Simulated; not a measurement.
Reactions of `CO[Si](F)(Cl)Cl`.

Gas-phase electronic energies from the program, PBE0-D4/def2-TZVP geometries. CBS: MP2 limit from def2 TZ/QZ plus the TZ coupled-cluster correction, frozen cores. This one scheme is used for every species, atoms too. DFT in def2-TZVPP. Open shells (•) are unrestricted, without spin–orbit coupling. Spin–orbit coupling would lower the free atoms: a little for C, Cl, F, O, Si. For Ge outer-core shells are correlated without core-valence functions, so the limit isn't a true one: a few kJ/mol of doubt a bond, and 10 to 20 or more in all where bonds break to atoms. Scalar relativity is left out up to krypton. Each species was taken in one conformer, which may not be the lowest.

| reaction | PBE0-D4 (kJ/mol) | PBE-D4 (kJ/mol) | MP2/CBS(def2) (kJ/mol) | r2SCAN-D4 (kJ/mol) |
| --- | --- | --- | --- | --- |
| `CO[Si](F)(Cl)Cl` → C• + 2 Cl• + F• + 3 H• + O• + Si• | 3511 | 3579 | 3659 | 3542 |
| `CO[Si](F)(Cl)Cl` + `CCSC` → `CO[SiH](Cl)Cl` + `CSC(C)F` | 201 | 192 | 221 | 204 |
| `CO[Si](F)(Cl)Cl` + `[SH][Ge][SH]` → `CO[Si](S)(Cl)Cl` + `[F][Ge][SH]` | 73 | 66 | 76 | 76 |
| `CO[Si](F)(Cl)Cl` → Cl• + `CO[Si](F)Cl`• | 480 | 476 | 516 | 478 |
| `CO[Si](F)(Cl)Cl` → `[CH3]`• + `[O][Si](F)(Cl)Cl`• | 424 | 424 | 479 | 401 |
| `CO[Si](F)(Cl)Cl` + `N=C(O)O` → `CN=C(O)O` + `O[Si](F)(Cl)Cl` | -26 | -26 | -29 | -25 |
| `CO[Si](F)(Cl)Cl` + `N=C=O` → `O=C=N[Si](F)(Cl)Cl` + CH₃OH | 16 | 18 | 17 | 21 |
| `CO[Si](F)(Cl)Cl` + `CO[Si](F)(F)S` → `CO[Si](F)(F)S[Si](Cl)(Cl)OC` + H–F | 67 | 64 | 67 | 81 |
| `CO[Si](F)(Cl)Cl` + CH₃NH₂ → `CN[Si](F)(Cl)OC` + HCl | 24 | 26 | 25 | 25 |
| `CO[Si](F)(Cl)Cl` → Cl₂ + `CO[Si]F` | 514 | 481 | 543 | 530 |

Q: Give the CCSD(T)/CBS values in the same order. (Estimate.)

A: The calculation gave: 3537, 212, 78, 495, 442, -25, 19, 77, 21, 513 kJ/mol.

Largest T1 diagnostic: 0.018, for `N=C=O`.

Wall times of runs on species here (2 to 17 atoms): PBE-D4/def2-TZVPP single point (24 runs), 0.2 to 14 s each on 2 to 4 threads, plus one NVIDIA H100 GPU for 3 of the runs; PBE0-D4/def2-TZVP vibrational analysis (18 runs), 1.2 s to 4.9 min each on 2 to 4 threads. They ran on various AMD EPYC, Arm Neoverse and Intel Xeon processors (where recorded). Some hosts and some GPUs were shared, and the program was a development build.
